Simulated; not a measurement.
Coupled-cluster diagnostics for CrF₃.

Geometry of the doublet (PBE-D4/def2-TZVP):

Cartesian coordinates in Å:
```
Cr 0.000 0.000 0.000
F 0.662 -1.520 -0.496
F 0.022 1.348 -1.084
F -0.684 0.172 1.580
```

Correlated methods freeze 8 core orbitals; core or outer-core shells of Cr are correlated, in sets that lack core-valence functions. In CCSD on the charge 0 sextet the largest single amplitude is 0.32, so its Hartree–Fock determinant may place the open shell otherwise than the density functionals do. The geometry of the doublet was relaxed on an unsound state (⟨S²⟩ 1.75, where a pure state has 0.75). The structure comes from a short search, and lower isomers may exist.

Geometry of the charge 0 quartet (PBE-D4/def2-TZVP):

```tsv
atom	x (Å)	y (Å)	z (Å)
Cr1	0.000	0.000	0.000
F2	1.163	-1.277	0.169
F3	0.060	1.374	1.059
F4	-1.223	-0.097	-1.227
```

Geometry of the charge 0 sextet (PBE-D4/def2-TZVP):

```xyz
4

Cr    0.191    0.161   -0.319
F     0.532    1.435   -1.523
F    -1.004   -0.068    1.174
F     0.280   -1.528    0.668
```

**Question.** Estimate the CCSD(T) correlation energy, the shares of MP2 and (T), T1 and the reference's ⟨S²⟩ for: charge 0, doublet, own geometry in def2-TZVP; charge 0, quartet, own geometry in def2-TZVP; charge 0, sextet, own geometry in def2-TZVP; and the rough time on 4 threads of Arm Neoverse V2 on a shared host.

**Answer.** 
```csv
state,basis,correlation (eV),MP2 share (%),(T) share (%),T1,⟨S²⟩ (pure),wall time,remarks
"charge 0, doublet, own geometry",def2-TZVP,-32.593,94.7,4.1,0.028,1.76 (0.75),32 s,"flagged by the program, spin-contaminated (⟨S²⟩ 1.76)"
"charge 0, quartet, own geometry",def2-TZVP,-32.256,95.8,3.6,0.036,3.77 (3.75),32 s,–
"charge 0, sextet, own geometry",def2-TZVP,-30.674,94.3,3.0,0.048,8.77 (8.75),1.9 min,–
```
Customary marks for T1 are 0.02 (closed shells), 0.045 (open shells) and about 0.05 (3d metals). T1 exceeds 0.02 in 3 of 3 rows and 0.045 in 1; the higher it lies, the less the single-reference result can be trusted.
